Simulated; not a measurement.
Diphenyliodonium dicyanamide (C₁₄H₁₀IN₃) was relaxed with PBE-D4 (def2-SVP) in these states: charge -1 doublet, neutral singlet. The geometries follow in no particular order.

In the def2 sets I takes a core potential; there is no spin–orbit coupling.

A:

```xyz
28

N    -1.833    3.949    2.987
C    -1.956    3.706    1.828
N    -2.211    3.478    0.566
C    -1.413    2.905   -0.293
N    -0.767    2.406   -1.160
C    -0.360    0.049    4.738
C     0.146   -1.234    4.468
C     0.493   -1.596    3.151
C     0.333   -0.645    2.140
I     0.878   -1.172   -0.061
C     0.794   -1.167   -2.389
C     1.242   -2.288   -3.095
C     1.195   -2.257   -4.502
C     0.700   -1.122   -5.165
C     0.251   -0.015   -4.424
C     0.290   -0.025   -3.016
C    -0.170    0.634    2.384
C    -0.522    0.984    3.701
H    -0.639    0.321    5.768
H     0.269   -1.967    5.283
H     0.878   -2.605    2.931
H     1.627   -3.177   -2.569
H     1.546   -3.129   -5.079
H     0.661   -1.102   -6.266
H    -0.140    0.876   -4.942
H    -0.067    0.845   -2.427
H    -0.292    1.357    1.562
H    -0.935    1.994    3.880
```

B:

```csv
atom,x (Å),y (Å),z (Å)
N1,2.165,0.602,-0.744
C2,1.623,-0.437,-0.527
N3,1.086,-1.605,-0.308
C4,-0.122,-1.846,0.109
N5,-1.220,-2.126,0.487
C6,1.589,-0.071,3.914
C7,2.031,0.931,3.037
C8,1.205,1.379,1.993
C9,-0.056,0.783,1.886
I10,-1.422,1.573,0.419
C11,-1.186,0.671,-1.524
C12,-0.263,1.249,-2.402
C13,-0.214,0.726,-3.704
C14,-1.058,-0.332,-4.079
C15,-1.955,-0.893,-3.155
C16,-2.031,-0.397,-1.844
C17,-0.531,-0.232,2.722
C18,0.320,-0.652,3.757
H19,2.250,-0.418,4.722
H20,3.038,1.362,3.141
H21,1.567,2.114,1.263
H22,0.437,2.030,-2.080
H23,0.511,1.143,-4.419
H24,-1.003,-0.737,-5.100
H25,-2.592,-1.744,-3.440
H26,-2.666,-0.880,-1.088
H27,-1.490,-0.734,2.536
H28,-0.012,-1.460,4.426
```

Problem. Judge from the bond lengths which geometry belongs to which state (an estimate).

Solution. A is the charge -1 doublet (I10–C11 2.330 Å, C9–I10 2.328 Å, C16–H26 1.110 Å); B is the neutral singlet (I10–C11 2.155 Å, C9–I10 2.155 Å, C16–H26 1.099 Å).

The restricted singlet is unstable towards broken spin symmetry in Hartree–Fock (as tested in another run); at PBE-D4/def2-SVP this wasn't settled.

Timing: of two timed runs behind this (PBE-D4/def2-SVP relaxation; inputs of 28 atoms), the shorter took 1.9 min of wall time and the longer 3.6 min, on one NVIDIA H100 GPU, with 2 threads of AMD EPYC 7R13. Launch command: `dft run in.yaml --threads 2 --pin off --events-out ev --progress --plain --max-ram 32768MiB --backend cuda --devices 0, --max-vram 18GiB`. The hosts and some GPUs were shared with other jobs. The program was a development build.
